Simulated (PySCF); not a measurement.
A series of related molecules.

All values: wB97X-D/def2-SVPD (PySCF) at GFN2-xTB geometries, gas phase, one conformer each. Core orbitals are frozen in the response; Δα² is half the sum of the squared differences of the principal polarisabilities.

Question: Rank by polarisability anisotropy Δα, highest first.
A. `[CH3:1][S:2][CH2:3][O:4][C@@H:5]1[CH2:6][SiH2:7]1` with C1–S2–C3–O4 -62°, S2–C3–O4–C5 -73°, C3–O4–C5–C6 -78°
B. `[CH3:1][O:2][C@:3]1([C:4]([CH3:5])=[O:6])[CH2:7][SiH2:8]1` with C1–O2–C3–C4 82°, O2–C3–C4–C5 11°
C. `[CH3:1][O:2][C@H:3]1[O:4][CH2:5][SiH2:6]1` with C1–O2–C3–O4 64°, O2–C3–O4–C5 96°, C3–O4–C5–Si6 14°, O4–C5–Si6–C3 -10°, O2–C3–Si6–C5 -104°
D. `[CH3:1][O:2][C@:3]1([CH:4]=[O:5])[CH2:6][SiH2:7]1` with C1–O2–C3–C4 78°, O2–C3–C4–O5 -175°
E. `[CH3:1][O:2][C@@H:3]1[CH2:4][Si@H:5]1[CH3:6]` with C1–O2–C3–C4 160°
F. `[CH3:1][O:2][SiH2:3][C@H:4]1[CH2:5][SiH2:6]1` with C1–O2–Si3–C4 179°, O2–Si3–C4–C5 -173°

Answer: A (5.24 Å³), F (4.13 Å³), B (3.69 Å³), D (3.40 Å³), E (3.13 Å³), C (2.46 Å³).

Question: Rank by mean static polarisability, highest first.
A. `C1[SiH2][C@H](O1)OC`
B. `CO[SiH2][C@H]1C[SiH2]1`
C. `CO[C@]1(C=O)C[SiH2]1`
D. `CO[C@]1(C(C)=O)C[SiH2]1`
E. `CS[C@H]1C[SiH2]1`
F. `CSCO[C@@H]1C[SiH2]1`

Answer: F (15.09 Å³), D (13.97 Å³), B (13.71 Å³), E (12.61 Å³), C (12.29 Å³), A (10.38 Å³).

Question: Rank by HOMO–LUMO gap, lowest first.
A. `CSCO[C@@H]1C[SiH2]1`
B. `CO[C@H]1[SiH2]CS1`
C. `CO[C@H]1OC[SiH2]1`
D. `CO[SiH2][C@H]1C[SiH2]1`
E. `C(=O)(C)[C@]1(OC)[SiH2]C1`

Answer: E (9.28 eV), B (9.62 eV), A (10.04 eV), D (10.42 eV), C (11.14 eV).

All values together:

| SMILES | formula | μ (D) | HOMO (eV) | LUMO (eV) | α (Å³) | Δα (Å³) | electrons | α per electron (Å³) |
| --- | --- | --- | --- | --- | --- | --- | --- | --- |
| CO[C@]1(C(C)=O)C[SiH2]1 | C5H10O2Si | 2.55 | -8.46 | 0.82 | 13.97 | 3.69 | 70 | 0.200 |
| CO[C@@H]1C[Si@H]1C | C4H10OSi | 1.95 | -7.99 | 2.17 | 11.96 | 3.13 | 56 | 0.214 |
| CS[C@H]1C[SiH2]1 | C3H8SSi | 1.84 | -7.80 | 1.60 | 12.61 | 3.95 | 56 | 0.225 |
| CO[C@]1(C=O)C[SiH2]1 | C4H8O2Si | 2.82 | -8.65 | 0.61 | 12.29 | 3.40 | 62 | 0.198 |
| CCCO[C@@H]1C[SiH2]1 | C5H12OSi | 0.93 | -8.61 | 1.86 | 13.88 | 5.52 | 64 | 0.217 |
| CO[C@H]1OC[SiH2]1 | C3H8O2Si | 0.87 | -9.60 | 1.54 | 10.38 | 2.46 | 56 | 0.185 |
| CO[C@H]1[SiH2]CS1 | C3H8OSSi | 1.00 | -8.45 | 1.17 | 12.62 | 3.02 | 64 | 0.197 |
| CO[SiH2][C@H]1C[SiH2]1 | C3H10OSi2 | 0.31 | -8.65 | 1.77 | 13.71 | 4.13 | 64 | 0.214 |
| CSCO[C@@H]1C[SiH2]1 | C4H10OSSi | 1.18 | -8.34 | 1.70 | 15.09 | 5.24 | 72 | 0.210 |

Conformers: `[CH3:1][O:2][C@:3]1([C:4]([CH3:5])=[O:6])[CH2:7][SiH2:8]1` with C1–O2–C3–C4 82°, O2–C3–C4–C5 11°; `[CH3:1][O:2][C@@H:3]1[CH2:4][Si@H:5]1[CH3:6]` with C1–O2–C3–C4 160°; `[CH3:1][S:2][C@H:3]1[CH2:4][SiH2:5]1` with C1–S2–C3–C4 -150°; `[CH3:1][O:2][C@:3]1([CH:4]=[O:5])[CH2:6][SiH2:7]1` with C1–O2–C3–C4 78°, O2–C3–C4–O5 -175°; `[CH3:1][CH2:2][CH2:3][O:4][C@@H:5]1[CH2:6][SiH2:7]1` with C1–C2–C3–O4 176°, C2–C3–O4–C5 178°, C3–O4–C5–C6 -77°; `[CH3:1][O:2][C@H:3]1[O:4][CH2:5][SiH2:6]1` with C1–O2–C3–O4 64°, O2–C3–O4–C5 96°, C3–O4–C5–Si6 14°, O4–C5–Si6–C3 -10°, O2–C3–Si6–C5 -104°; `[CH3:1][O:2][C@H:3]1[SiH2:4][CH2:5][S:6]1` with C1–O2–C3–Si4 -172°, O2–C3–Si4–C5 103°, C3–Si4–C5–S6 12°, Si4–C5–S6–C3 -13°, O2–C3–S6–C5 -99°; `[CH3:1][O:2][SiH2:3][C@H:4]1[CH2:5][SiH2:6]1` with C1–O2–Si3–C4 179°, O2–Si3–C4–C5 -173°; `[CH3:1][S:2][CH2:3][O:4][C@@H:5]1[CH2:6][SiH2:7]1` with C1–S2–C3–O4 -62°, S2–C3–O4–C5 -73°, C3–O4–C5–C6 -78°.

Question: How closely does the mean polarisability follow the number of electrons in this set?

Answer: The correlation coefficient is 0.85; α per electron runs from 0.185 to 0.225 Å³.

Time and hardware: 9 timed runs behind this (TDDFT wB97X-D/def2-SVPD; inputs of 13 to 19 atoms) took 71 s to 3.3 min of wall time each (median 1.8 min), on one thread of Arm Neoverse N1 or Intel Xeon at 2.5 GHz. The hosts were shared with other jobs.
